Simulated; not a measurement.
B7C2⁻. Total charge -1; singlet. Geometry B3LYP-D4/def2-SVPD; atoms count from 1.

```xyz
9

B    -1.686   -0.624    0.022
B     1.117   -1.490    0.757
B     1.639    1.068   -0.208
B    -1.135    1.084   -0.595
B     0.497   -0.089    0.104
B     2.127   -0.326    0.424
B    -0.423   -1.473    0.539
C     0.292    1.383   -0.520
C    -2.428    0.467   -0.522
```

The structure comes from a short search, and lower isomers may exist.

**Question.** Estimate the Mulliken populations from the PBE0/def2-TZVPD orbitals of the program.

**Answer.** 
| atom | charge (e) |
| --- | --- |
| B1 | -0.28 |
| B2 | -0.15 |
| B3 | -0.03 |
| B4 | -0.73 |
| B5 | 0.14 |
| B6 | 0.01 |
| B7 | -0.34 |
| C8 | 0.40 |
| C9 | -0.02 |
Mulliken values and Mayer orders depend strongly on the basis. With diffuse functions, as here, like atoms can get unlike values, and bond orders can come out too low or too high.

**Question.** And the Mayer bond orders between bonded heavy atoms (over 0.3)?

**Answer.** B1–B4 0.67 (1.90 Å); B1–B7 1.29 (1.61 Å); B1–C9 1.36 (1.43 Å); B2–B5 0.60 (1.66 Å); B2–B6 1.20 (1.58 Å); B2–B7 1.18 (1.56 Å); B3–B5 0.56 (1.66 Å); B3–B6 1.15 (1.61 Å); B3–C8 1.54 (1.42 Å); B4–C8 1.28 (1.46 Å); B4–C9 1.14 (1.43 Å); B5–B6 0.55 (1.68 Å); B5–B7 0.52 (1.72 Å); B5–C8 0.87 (1.61 Å).
